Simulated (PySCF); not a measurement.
Several orderings of computed values.

All species are isolated and taken at one optimised geometry, non-relativistic unless stated. Electronic properties by PySCF.

The conformers computed, where there is a choice (atom-mapped SMILES and torsion angles):
- `[CH3:1][CH2:2][CH2:3][SiH:4]([SiH3:5])[SiH3:6]`: C1–C2–C3–Si4 62°, C2–C3–Si4–Si5 -85°
- `[CH3:1][Si@@H:2]([OH:3])[SiH2:4][SiH3:5]`: C1–Si2–Si4–Si5 -99°, H–O3–Si2–C1 -52°
- `[NH2:1][C:2](=[O:3])[CH2:4][CH:5]([F:6])[F:7]`: N1–C2–C4–C5 138°, C2–C4–C5–F6 165°, H–N1–C2–O3 2°, H–N1–C2–O3 177°
- `[CH3:1][CH2:2][C:3]([SiH3:4])([SiH3:5])[SiH3:6]`: C1–C2–C3–Si4 -62°
- `[CH3:1]/[CH:2]=[CH:3]/[CH2:4][C:5]#[O+:6]`: C2–C3–C4–C5 91°
- `[CH3:1][SiH2:2][SiH2:3][O:4][SiH3:5]`: C1–Si2–Si3–O4 169°, Si2–Si3–O4–Si5 -71°
- `[CH3:1][S:2](=[O:3])(=[O:4])[CH2:5][CH2:6][F:7]`: C1–S2–C5–C6 74°, S2–C5–C6–F7 -76°
- `[O+:1]#[C:2][CH2:3][CH:4]1[CH2:5][CH2:6]1`: C2–C3–C4–C5 -140°
- `[CH3:1][C@H:2]1[CH2:3][Si:4]([NH:5][SiH3:6])[O:7]1`: C3–Si4–N5–Si6 69°
- `[CH3:1][C@@H:2]1[CH2:3][Si@H:4]([N:5][SiH3:6])[O:7]1`: C3–Si4–N5–Si6 101°
- `[N:1]#[C:2][C:3]1=[CH:4][CH2:5][C@@H:6]1[O:7][CH:8]=[O:9]`: C5–C6–O7–C8 132°, C6–O7–C8–O9 -1°

Question: Rank by HOMO–LUMO gap, lowest first (PBE0/def2-SVPD at GFN2-xTB geometries).
A. `NC(=O)CC(F)F`
B. `CCC[SiH]([SiH3])[SiH3]`
C. `C[Si@@H](O)[SiH2][SiH3]`
D. `C/C=C/CC#[O+]`
E. `C[SiH2][SiH2]O[SiH3]`
F. `[SiH3]C([SiH3])([SiH3])CC`

Answer: D (5.35 eV), E (7.16 eV), C (7.41 eV), B (7.56 eV), A (8.06 eV), F (8.37 eV).

Give the two extremes of that set in kcal/mol.

`C/C=C/CC#[O+]`: 123 kcal/mol; `CCC([SiH3])([SiH3])[SiH3]`: 193 kcal/mol.

Question: Rank by HOMO energy, lowest first (PBE0/def2-SVPD at GFN2-xTB geometries).
A. `CCC[SiH]([SiH3])[SiH3]`
B. `C[SiH2][SiH2]O[SiH3]`
C. `C/C=C/CC#[O+]`
D. `CCC([SiH3])([SiH3])[SiH3]`

Answer: C (-12.85 eV), D (-8.21 eV), A (-8.03 eV), B (-7.80 eV).

Question: Rank by smallest rotational constant, lowest first (GFN2-xTB).
A. `C/C=C/CC#[O+]`
B. `[O+]#CCC1CC1`
C. `CS(=O)(CCF)=O`
D. `C[C@@H]1C[Si@H]([N][SiH3])O1` [radical]
E. `[SiH3][SiH](CCC)[SiH3]`
F. `C[C@H]1C[Si](N[SiH3])O1` [radical]

Answer: D (0.886 GHz), E (0.942 GHz), F (1.050 GHz), C (1.483 GHz), A (1.730 GHz), B (2.022 GHz).

Question: Rank by lowest singlet excitation, highest first (TDDFT PBE0/def2-SVPD at GFN2-xTB geometries).
A. `NC(=O)CC(F)F`
B. `CCC([SiH3])([SiH3])[SiH3]`
C. `C[Si@@H](O)[SiH2][SiH3]`
D. `CCC[SiH]([SiH3])[SiH3]`
E. `C/C=C/CC#[O+]`
F. `C[SiH2][SiH2]O[SiH3]`

Answer: B (7.20 eV), D (6.47 eV), C (6.30 eV), F (5.93 eV), A (5.81 eV), E (3.99 eV).

Question: Rank by dipole moment, highest first (PBE0/def2-SVPD at GFN2-xTB geometries).
A. `[SiH3]C(CC)([SiH3])[SiH3]`
B. `C[Si@@H](O)[SiH2][SiH3]`
C. `NC(=O)CC(F)F`
D. `N#CC1=CC[C@@H]1OC=O`
E. `CCC[SiH]([SiH3])[SiH3]`

Answer: D (4.89 D), C (4.09 D), B (1.84 D), E (1.13 D), A (0.93 D).

Question: Rank by lowest triplet excitation (Tamm–Dancoff), highest first (TDA PBE0/def2-SVPD at GFN2-xTB geometries).
A. `C1[C@@H](C(=C1)C#N)OC=O`
B. `C[Si@@H](O)[SiH2][SiH3]`
C. `CCC([SiH3])([SiH3])[SiH3]`
D. `CCC[SiH]([SiH3])[SiH3]`
E. `C[SiH2][SiH2]O[SiH3]`

Answer: C (6.81 eV), D (5.59 eV), B (5.45 eV), E (5.30 eV), A (3.54 eV).

By how much do the two ends of that ranking differ?

By 3.27 eV, between `CCC([SiH3])([SiH3])[SiH3]` and `N#CC1=CC[C@@H]1OC=O`.

Time and hardware: 11 timed runs behind this (inputs of 12 to 20 atoms) took 21 s to 1.8 min of wall time each (median 34 s), on one thread of various AMD EPYC, Arm Neoverse and Intel Xeon processors (where recorded). Some hosts were shared with other jobs.
